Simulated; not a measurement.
Consider the ligand exchange at the Si–F bond: `F[SiH2]F` + `BNC` → `BN(C)[SiH2]F` + H–F.

Computed with an electronic-structure code on PBE0-D4/def2-TZVP structures; ΔE is electronic, products minus reactants. CCSD(T)/CBS is the MP2 limit (def2-TZVPP, def2-QZVPP) plus CCSD(T) − MP2 in def2-TZVPP, frozen cores. This one scheme is used for every species. Functionals use def2-TZVPP. B3LYP here is the variant with VWN-RPA as its local correlation; programs differ in this. One conformer a species, not always the lowest.

`F[SiH2]F`:

Cartesian coordinates in Å:
```
F -0.748 -0.985 -0.941
Si 0.018 -0.013 0.050
F 0.174 1.393 -0.668
H -0.806 0.168 1.259
H 1.362 -0.563 0.300
```

`BNC`:

Z-matrix (Å, degrees):
```
C
N 1 1.444
H 1 1.090 2 109.0
H 1 1.094 2 111.6 3 119.5
H 1 1.094 2 111.6 3 -119.5
B 2 1.383 1 126.9 3 0.1
H 2 1.008 1 113.9 3 -179.9
H 6 1.197 2 118.8 1 180.0
H 6 1.199 2 118.9 1 -0.0
```

`BN(C)[SiH2]F`:

Cartesian coordinates in Å:
```
B -1.311 0.053 -0.980
N -0.165 0.083 -0.177
C 0.736 1.234 -0.162
Si 0.253 -1.257 0.839
F 0.195 -0.800 2.371
H -2.024 -0.907 -0.941
H -1.554 0.985 -1.693
H 0.402 1.970 -0.892
H 0.754 1.705 0.825
H 1.759 0.935 -0.412
H -0.707 -2.356 0.634
H 1.661 -1.646 0.588
```

H–F:

Z-matrix (Å, degrees):
```
F
H 1 0.920
```

| level | ΔE (kJ/mol) | difference from CCSD(T)/CBS |
| --- | --- | --- |
| PBE-D4 | 95.3 | 0.9 |
| PBE0-D4 | 94.6 | 0.2 |
| B3LYP-D4 | 100.8 | 6.4 |
| ωB97M-V | 99.2 | 4.8 |
| B2PLYP | 106.6 | 12.2 |
| PBE | 102.9 | 8.5 |
| r2SCAN | 105.5 | 11.1 |
| B3LYP | 113.1 | 18.7 |
| HF/def2-TZVPP | 117.8 | 23.4 |
| MP2/def2-TZVPP | 93.1 | -1.3 |
| SCS-MP2/def2-TZVPP | 99.0 | 4.6 |
| CCSD/def2-TZVPP | 98.9 | 4.5 |
| HF/def2-QZVPP | 119.2 | 24.8 |
| MP2/def2-QZVPP | 92.9 | -1.5 |
| SCS-MP2/def2-QZVPP | 98.8 | 4.4 |
| CCSD/CBS(def2) | 97.6 | 3.2 |
| CCSD(T)/CBS | 94.4 | 0 |

Largest T1 diagnostic among the species: 0.012.

In def2-TZVPP, CCSD(T) changes the Hartree–Fock value by −22.1 kJ/mol (the triples alone add −3.3 kJ/mol) and MP2 changes it by −24.7 kJ/mol. The D4 term adds −12.3 kJ/mol with B3LYP and −6.7 kJ/mol with PBE0; it sums over pairs of atoms, weighted by their polarisabilities, and B3LYP, whose exchange is more repulsive, gets the larger term.

CCSD(T)/CBS has its own doubt, a few kJ/mol and more with outer-core shells, so smaller differences from it don't rank the levels.

Wall-clock times of runs on species here (2 to 12 atoms): PBE0-D4/def2-TZVPP single point (4 runs), 0.15 to 2.9 s each on 2 to 4 threads; B3LYP-D4/def2-TZVPP single point (4 runs), 0.25 to 4.5 s each on 2 to 4 threads; wB97M-V/def2-TZVPP single point (4 runs), 0.55 to 12 s each on 2 to 4 threads; PBE0-D4/def2-TZVP relaxation (4 runs), 0.76 to 34 s each on 2 to 4 threads; CCSD(T)/def2-QZVPP single point (2 runs), 0.75 to 11 s each on 2 to 4 threads; MP2/def2-QZVPP single point (2 runs), 4.6 to 24 s each on 4 threads. They ran on Arm Neoverse V1 or Arm Neoverse V2 (where recorded). Some hosts were shared, so the times are rough. The program was a development build.
